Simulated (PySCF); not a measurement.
The PySCF input:
```python
from pyscf import gto, scf

mol = gto.Mole()
mol.atom = '''
    C    -1.127145    0.548310   -1.120611
    C     0.058587    0.016523   -0.407076
    C     1.439133    0.429022   -0.756112
    Cl   -0.194991   -0.568066    1.186936
    H    -1.375195    1.568247   -0.799813
    H    -0.930268    0.577658   -2.190908
    H    -2.001382   -0.073346   -0.936063
    H     2.167363   -0.267123   -0.343959
    H     1.679955    1.426234   -0.365878
    H     1.550922    0.462324   -1.838495
'''
mol.basis = '6-31g*'
mol.charge = 0
mol.spin = 1
mol.verbose = 4
mol.build()

mf = scf.UHF(mol)
mf.kernel()
```

### Question
What does this run give for the nuclear repulsion energy, HOMO energy, dipole moment, Mulliken (on the basis functions themselves) charges in atom order, total energy?

### Answer

The nuclear repulsion energy comes out as 156.8461 Eh. The HOMO energy is -8.95 eV and the dipole moment comes out as 1.94 D. The Mulliken (on the basis functions themselves) charges in atom order comes out as C1 -0.51, C2 -0.06, C3 -0.51, Cl4 -0.05, H5 0.18, H6 0.18, H7 0.20, H8 0.20, H9 0.18, H10 0.18. The total energy is -576.541066 Ha.

These values belong to the state on which the SCF converged, which isn't shown to be the lowest.
